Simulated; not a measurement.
Species: V III. Configuration: [Ar] 3d3 (the NIST ground configuration).

Calculated with a radial shooting solver on a logarithmic mesh with Libxc functionals: Dirac Kohn-Sham, exchange-only LDA, spin-unpolarised, spherical densities, point nucleus; open shells fill j = l - 1/2 first.

Energy parts (Ry):
total: -1888.89013
kinetic: 1910.77994
electron-nucleus: -4483.94700
Hartree: 766.15926
exchange: -81.88232

Orbitals (lengths in bohr, moments of r in powers of bohr; r(max) is where P^2 peaks; r(90%) holds 90 % of the orbital's charge):
[
 {"orbital": "1s1/2", "occ.": "2", "eigenvalue (Ry)": "-394.2816", "r(max)": "0.04358", "<1/r>": "22.80", "<r^2>": "0.005959", "r(90%)": "0.119"},
 {"orbital": "2s1/2", "occ.": "2", "eigenvalue (Ry)": "-45.23539", "r(max)": "0.2562", "<1/r>": "4.799", "<r^2>": "0.1129", "r(90%)": "0.480"},
 {"orbital": "2p1/2", "occ.": "2", "eigenvalue (Ry)": "-38.36076", "r(max)": "0.2065", "<1/r>": "4.743", "<r^2>": "0.09173", "r(90%)": "0.449"},
 {"orbital": "2p3/2", "occ.": "4", "eigenvalue (Ry)": "-37.84052", "r(max)": "0.2088", "<1/r>": "4.677", "<r^2>": "0.09348", "r(90%)": "0.453"},
 {"orbital": "3s1/2", "occ.": "2", "eigenvalue (Ry)": "-6.23317", "r(max)": "0.8204", "<1/r>": "1.487", "<r^2>": "1.045", "r(90%)": "1.43"},
 {"orbital": "3p1/2", "occ.": "2", "eigenvalue (Ry)": "-4.37420", "r(max)": "0.8405", "<1/r>": "1.363", "<r^2>": "1.209", "r(90%)": "1.56"},
 {"orbital": "3p3/2", "occ.": "4", "eigenvalue (Ry)": "-4.31262", "r(max)": "0.8473", "<1/r>": "1.348", "<r^2>": "1.229", "r(90%)": "1.58"},
 {"orbital": "3d3/2", "occ.": "3", "eigenvalue (Ry)": "-1.48070", "r(max)": "0.8851", "<1/r>": "1.000", "<r^2>": "2.290", "r(90%)": "2.29"},
 {"orbital": "3d5/2", "occ.": "0", "eigenvalue (Ry)": "-1.47552", "r(max)": "0.8876", "<1/r>": "0.9969", "<r^2>": "2.304", "r(90%)": "2.30"}
]

The highest occupied level is 3d3/2 at -20.146 eV. Summed over all electrons, <r^2> = 17.09 bohr^2, which gives a Langevin (diamagnetic) susceptibility term of -13.5 x 10^-6 cm^3/mol. For comparison, the ionisation energy in NIST's Atomic Spectra Database is 29.311 eV (measured). In exact Kohn-Sham theory the highest level is minus the ionisation energy, but local and semilocal functionals leave it too shallow, through self-interaction and a potential that decays too fast; potentials with the right tail come closer.

Beside tabulated values, note that spin-unpolarised runs miss the spin-polarisation part of the exchange energy of open shells.

Time and hardware: the run behind this took 0.09 s of wall time on one thread (processor not recorded).
